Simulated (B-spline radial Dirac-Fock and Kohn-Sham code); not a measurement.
**Neutral thorium: differential elastic cross section for electrons at 98 eV**

Method: relativistic (Dirac) partial waves in the static field of the Dirac-Fock atom with Furness-McCarthy exchange, without polarisation or absorption potentials. Computed with an atomic code on a B-spline grid. Below a few hundred eV the neglected polarisation potential matters, most of all at small angles.

Input file task.json (cfg lists n, l and occupation; rrms is the nuclear radius in fm):

```json
{"items": [{
  "Z": 90,
  "q": 0,
  "cfg": [[1, 0, 2], [2, 0, 2], [2, 1, 6], [3, 0, 2], [3, 1, 6], [3, 2, 10], [4, 0, 2], [4, 1, 6], [4, 2, 10], [4, 3, 14], [5, 0, 2], [5, 1, 6], [5, 2, 10], [6, 0, 2], [6, 1, 6], [6, 2, 2], [7, 0, 2]],
  "A": 232,
  "rrms": 5.7848,
  "do": "elastic",
  "energies": [[98.0, 0]],
  "theta": [0, 0.5, 1, 2, 4, 8, 12, 16, 24, 32, 45, 60, 75, 90, 105, 120, 135, 150, 165, 180]
}]}
```

Launch: `python xray2_run.py task.json out`

```
θ (°)  dσ/dΩ (a₀²/sr)  Sherman function
    0             192             0.000
  0.5             192             0.000
    1             191             0.000
    2             186             0.000
    4             167             0.001
    8             109             0.002
   12            55.3             0.001
   16            22.3            -0.007
   24            2.52            -0.141
   32            2.25            -0.055
   45            3.22             0.139
   60           0.976             0.333
   75           0.981            -0.237
   90            2.20            -0.174
  105            1.16            -0.091
  120           0.940             0.154
  135           0.882             0.137
  150           0.300            -0.189
  165            3.93            -0.031
  180            7.39             0.000
```

Q: What integrated cross sections go with this distribution?

A: The total elastic cross section is 39.7 a₀², the first transport cross section 17.6 a₀² and the second, weighted with (3/2) sin²θ, 18.8 a₀². The mean deflection is ⟨1 − cos θ⟩ = 0.442, and 21 % of the collisions scatter beyond 90°.

On this grid of angles the cross section has minima near 32°, 60°, 150°, from interference among the few low partial waves with large phase shifts.

Phase shifts modulo π (rad) for κ = −1 to −5: -0.284, 0.302, 0.594, 0.190, -1.182.
